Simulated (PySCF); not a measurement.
Isomers of CH12OSi5, one GFN2-xTB conformer each. Single-point energies are computed at PBE0/pcSseg-1 (PySCF, gas phase, no added dispersion term), electronic only.

Problem. Rank them by PBE0/pcSseg-1 energy, lowest first (kcal/mol).
A. `[CH3:1][SiH:2]1[SiH2:3][SiH2:4][O:5][SiH2:6][SiH2:7]1` with C1–Si2–Si3–Si4 86°, Si2–Si3–Si4–O5 24°, Si3–Si4–O5–Si6 -44°, Si4–O5–Si6–Si7 46°
B. `[SiH3:1][O:2][CH2:3][SiH:4]1[SiH2:5][SiH2:6][SiH2:7]1` with Si1–O2–C3–Si4 180°, O2–C3–Si4–Si5 -47°, C3–Si4–Si5–Si6 96°, Si4–Si5–Si6–Si7 7°, Si5–Si6–Si7–Si4 -7°, C3–Si4–Si7–Si6 -97°
C. `[CH3:1][Si@@H:2]1[SiH2:3][SiH2:4][Si@@H:5]([OH:6])[SiH2:7]1` with Si4–Si5–O6–H -65°, C1–Si2–Si3–Si4 -102°, Si2–Si3–Si4–Si5 -22°, Si3–Si4–Si5–O6 -87°, Si4–Si5–Si7–Si2 -11°
D. `[O:1]=[C:2]([SiH3:3])[SiH2:4][SiH2:5][SiH2:6][SiH3:7]` with O1–C2–Si4–Si5 28°, C2–Si4–Si5–Si6 -13°, Si4–Si5–Si6–Si7 60°
E. `[SiH3:1][O:2][Si@@H:3]1[SiH2:4][CH2:5][SiH2:6][SiH2:7]1` with Si1–O2–Si3–Si4 49°, O2–Si3–Si4–C5 -135°, Si3–Si4–C5–Si6 39°, Si4–C5–Si6–Si7 -40°, C5–Si6–Si7–Si3 21°

Solution. A (0.0), E (8.2), C (17.5), B (52.4), D (87.8).

As drawn, the lowest has an Si–O bond, which the highest lacks; the highest has a C=O bond, which the lowest lacks. GFN2-xTB itself gives, in the same order: 2.1, 0.0, 56.8, 53.4, 87.7. GFN2-xTB puts [SiH3]O[Si@@H]1[SiH2]C[SiH2][SiH2]1 lowest instead; measured from each level's own lowest isomer, the values differ by up to 39.3 kcal/mol (C[Si@@H]1[SiH2][SiH2][Si@@H](O)[SiH2]1: 56.8 against 17.5).

Problem. Which frontier levels, dipoles and rotational constants go with these structures?

Solution. 
```json
{"SMILES": "C[SiH]1[SiH2][SiH2]O[SiH2][SiH2]1", "HOMO (eV, PBE0/pcSseg-1)": "-7.53", "LUMO (eV)": "-1.06", "dipole (D)": "1.07", "A, B, C (MHz)": "1068, 956.5, 592.2"}
{"SMILES": "[SiH3]O[Si@@H]1[SiH2]C[SiH2][SiH2]1", "HOMO (eV, PBE0/pcSseg-1)": "-7.37", "LUMO (eV)": "-1.44", "dipole (D)": "0.36", "A, B, C (MHz)": "1428, 658.1, 552.4"}
{"SMILES": "C[Si@@H]1[SiH2][SiH2][Si@@H](O)[SiH2]1", "HOMO (eV, PBE0/pcSseg-1)": "-7.42", "LUMO (eV)": "-1.47", "dipole (D)": "0.85", "A, B, C (MHz)": "1230, 818.6, 574.4"}
{"SMILES": "[SiH3]OC[SiH]1[SiH2][SiH2][SiH2]1", "HOMO (eV, PBE0/pcSseg-1)": "-7.44", "LUMO (eV)": "-1.28", "dipole (D)": "1.54", "A, B, C (MHz)": "1249, 709.6, 683.0"}
{"SMILES": "O=C([SiH3])[SiH2][SiH2][SiH2][SiH3]", "HOMO (eV, PBE0/pcSseg-1)": "-6.84", "LUMO (eV)": "-2.35", "dipole (D)": "2.67", "A, B, C (MHz)": "1112, 800.1, 508.5"}
```

Run times: 5 timed runs behind this (PBE0/pcSseg-1 NMR shielding; inputs of 19 atoms) needed 46 to 67 s of wall time each (median 47 s), on one thread of Arm Neoverse V1. The hosts were shared, so the times are rough.
